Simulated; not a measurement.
Species: the titanium ion Ti4+. Configuration: [Ar] (the NIST ground configuration). Calculated with a radial shooting solver on a logarithmic mesh with Libxc functionals: scalar-relativistic Kohn-Sham, AM05, spin-polarised, spherical densities, finite nucleus; Fermi nuclear charge, rms radius 3.5921 fm.

Unscreened Slater integrals over Kohn-Sham orbitals (cm^-1). They are taken over the spin-up orbitals. Empty in this configuration: 3d.

integral,value
"F0(3p,3p)",192790
"F2(3p,3p)",97510
"F0(3p,3s)",197360
"G1(3p,3s)",131640
"F0(3p,2p)",260770
"F2(3p,2p)",51982
"G0(3p,2p)",20665
"G2(3p,2p)",21442
"F0(3p,2s)",256000
"G1(3p,2s)",15873
"F0(3p,3d)",182870
"F2(3p,3d)",89231
"G1(3p,3d)",110390
"G3(3p,3d)",67874
"F0(3s,3s)",202390
"F0(3s,2p)",268350
"G1(3s,2p)",22400
"F0(3s,2s)",264640
"G0(3s,2s)",17922
"F0(3s,3d)",187120
"G2(3s,3d)",85164
"F0(2p,2p)",691660
"F2(2p,2p)",324190
"F0(2p,2s)",642510
"G1(2p,2s)",374280
"F0(2p,3d)",236950
"F2(2p,3d)",45110
"G1(2p,3d)",32602
"G3(2p,3d)",18473
"F0(2s,2s)",610400
"F0(2s,3d)",236080
"G2(2s,3d)",29111
"F0(3d,3d)",175040
"F2(3d,3d)",84595
"F4(3d,3d)",53405

Run time: the run behind this took 0.12 s of wall time on one thread (processor not recorded).
